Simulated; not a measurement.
Someone meant to run HF/def2-SVP on HCl3HfO, triplet, geometry from GFN2-xTB (such geometries of metal compounds can be far from the true shape) (the multiplicity is a formal guess) (core potentials on Hf).

Input for the program:
Input:
```yaml
crystal:
  periodic: [false, false, false]
  atoms:
    - {symbol: Hf, position: [-0.25391723, 0.02380365, -0.00703782]}
    - {symbol: Cl, position_ang: [2.05370461, -0.28485160, -0.14568113]}
    - {symbol: Cl, position_ang: [0.78412019, 0.82168926, 1.98619609]}
    - {symbol: Cl, position_ang: [-0.68139523, -0.85758220, -2.04098144]}
    - {symbol: O, position_ang: [-1.96315385, 0.43822037, 0.50337864]}
    - {symbol: H, position_ang: [-2.67203119, 0.23303130, -0.11237606]}
basis:
  gaussian:
    orbitals: def2-SVP
hamiltonian:
  xc: hf
magnetization: {spin_polarized: true, initial_magnetization: 2}
```

What the program printed (banner, timings and long lists left out):

```
Error: invalid value for `crystal.atoms`: an atom of a molecule in open space has symbol and position_ang alone
```

Q: Why isn't this the intended calculation, and what should change?

A: position was typed without its unit. The program stops before any SCF cycle: `Error: invalid value for 'crystal.atoms': an atom of a molecule in open space has symbol and position_ang alone`. Mend: position_ang.
```diff
   atoms:
-    - {symbol: Hf, position: [-0.25391723, 0.02380365, -0.00703782]}
+    - {symbol: Hf, position_ang: [-0.25391723, 0.02380365, -0.00703782]}
```
The mended run converges to -1501.04839 Eh.
